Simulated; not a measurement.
Gas-phase electronic energies from the program, PBE0-D4/def2-TZVP geometries. CCSD(T)/CBS adds triple-zeta CCSD(T) − MP2 to the extrapolated MP2 energy (def2 sets, frozen cores). This one scheme is used for every species. Functionals use def2-TZVPP. B3LYP here is the variant with VWN-RPA as its local correlation; programs differ in this. Each species was taken in one conformer, which may not be the lowest.

`C[S][Al]([F])[F]` + `COCN` → `CCOCN` + `[F][Al]([F])[SH]`  (formal exchange of groups at a C–S bond)

**Question.** Is it downhill or uphill in electronic energy at CCSD(T)/CBS, and by how much? (An estimate is asked.)

**Answer.** The program gave: Downhill: ΔE = -0.35 eV.

**Question.** What do these levels give: PBE-D4, r2SCAN-D4, B3LYP-D4, ωB97X-V, PBE, B3LYP, MP2/def2-TZVPP, SCS-MP2/def2-TZVPP, HF/def2-QZVPP, MP2/def2-QZVPP, SCS-MP2/def2-QZVPP, HF/CBS(def2)? (Best estimate.)

**Answer.** The calculation gave: PBE-D4 -0.29, r2SCAN-D4 -0.34, B3LYP-D4 -0.31, ωB97X-V -0.35, PBE -0.31, B3LYP -0.34, MP2/def2-TZVPP -0.37, SCS-MP2/def2-TZVPP -0.36, HF/def2-QZVPP -0.40, MP2/def2-QZVPP -0.35, SCS-MP2/def2-QZVPP -0.35, HF/CBS(def2) -0.40 eV.

Largest T1 diagnostic among the species: 0.012.

From PBE to PBE0 (25 % exact exchange), in def2-TZVPP and without D4, ΔE moves by −0.03 eV.

Wall-clock times of runs on species here (5 to 14 atoms): PBE-D4/def2-TZVPP single point (4 runs), 0.9 to 6 s each on 2 to 4 threads; PBE0-D4/def2-TZVP vibrational analysis (2 runs), 26 s to 4.4 min each on 2 threads. They ran on AMD EPYC 7R13 or Arm Neoverse V1 (where recorded). Some hosts were shared, and the program was a development build.
